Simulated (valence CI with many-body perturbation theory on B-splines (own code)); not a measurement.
# Ds⁸⁹⁺ in brief

Level of theory: configuration interaction combined with many-body perturbation theory (CI+MBPT): three valence electrons over a frozen Dirac-Fock core [Ar], radial functions for each j: 7 s, 7 p, 8 d, 6 f, 4 g, 1 h, with the one-electron correlation potential Σ1, the two-electron term Σ2, the three-electron term Σ3, Breit, model QED; selected CI, second order for the rest, scaled by the run's own slope (own B-spline code, finite nucleus).

No measured spectrum was set against this ion. As an estimate, large intervals hold to a few tenths of a per cent, small ones and those within an open d or f shell to about a per cent. Excitations out of the core, of the other parity, are not computed and may begin above about 399 eV (a cautious bound); beyond it only levels of the ground parity were kept, without lifetimes. Only levels of the ground parity were solved; by the run's estimate the other parity begins above the list, which can be wrong where configurations are misplaced.

Levels are named by their leading jj configuration (3d3/2^4 stands for four electrons in 3d with j = 3/2), which in mixed levels can hold well under half, so a name can repeat and another be missing.

Rates and lifetimes use the calculated energies. Strong lines usually hold to 10 to 20 %, long lifetimes can be off by a factor of two.

Question: What is the ground level?

Answer: (3d3/2^3) J=3/2, composition 44 % 3d3 2D + 36 % 3d3 4F + 13 % 3d3 2P, g = 0.752.

Question: What is the ionisation energy?

Answer: 13730 eV; NIST lists 13700 ± 300 eV (theoretical).

Question: How well does LS coupling describe the low levels?

Answer: Among the lowest 7 levels the leading LS term, summed over configurations, holds 53 % on average. For single configurations the figures are 53 % in LS and 100 % in jj coupling. Terms mix most in the J = 3/2 level at 465.28 eV, where the leading one holds 38 %.

Time and hardware: the run behind this took 12 s of wall time on one thread of Intel Xeon at 2.3 GHz. The host was shared with other jobs.
